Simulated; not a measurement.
Ideal-gas functions of C$_{2}$H$_{2}$F$_{4}$O (`FCOC(F)(F)F`) at 600 K and 1 bar, from a frequency run at PBE0-D4/def2-TZVP.

Molar mass 118.03 g/mol, point group C1 (symmetry number 1), electronic degeneracy 1, moments of inertia 102.934, 269.543, 278.925 u Å². Harmonic wavenumbers (cm⁻¹, unscaled): 45, 115, 258, 362, 441, 530, 607, 651, 683, 871, 1095, 1137, 1167, 1208, 1259, 1313, 1322, 1458, 1525, 3086, 3162.

Use S(trans) = R[1.5 ln M + 2.5 ln T − 1.1517]; rotational temperatures θ = 24.2544 K / I; S(rot) = R[ln(√π/σ · √(T³/θAθBθC)) + 1.5]; for each mode x = 1.438777 ν̃/T, S = R[x/(eˣ − 1) − ln(1 − e⁻ˣ)] and H = RT x/(eˣ − 1); 1 cm⁻¹ = 0.0119627 kJ/mol; R = 8.31446 J/(mol·K).

By hand: the entropy, in J/(mol·K).

Translation 182.9. Rotation: θ = 0.2356, 0.09, 0.087 K, giving 123.2. Vibration, mode by mode: 26.83, 19.05, 12.44, 9.75, 8.23, 6.86, 5.89, 5.41, 5.08, 3.55, 2.33, 2.15, 2.03, 1.88, 1.71, 1.54, 1.51, 1.16, 1.02, 0.04, 0.04, in all 118.5. Electronic 0.0. Sum 424.6 J/(mol·K).

By hand: H − E and G − E in kJ/mol, counted from the electronic energy.

Zero-point energy ½ × 22295 × 0.0119627 = 133.4; thermal vibration 35.8; translation, rotation and pV give 4 RT = 20.0. H − E = 189.2 kJ/mol, and G − E = 189.2 − 600 × 424.6/1000 = -65.6 kJ/mol.

Vibration gives 28 % of the entropy, 45.9 J/(mol·K) of it from the modes under 150 cm⁻¹: soft modes count most, and the harmonic formula is weakest for them. The sum counts one conformer and one mirror image; others add a mixing term.

Wall-clock times of runs on this molecule (9 atoms): PBE0-D4/def2-TZVP relaxation, 31 s; PBE0-D4/def2-TZVP vibrational analysis, 2.3 min. They ran on 4 threads of Arm Neoverse V1. The hosts were shared, and the program was a development build.
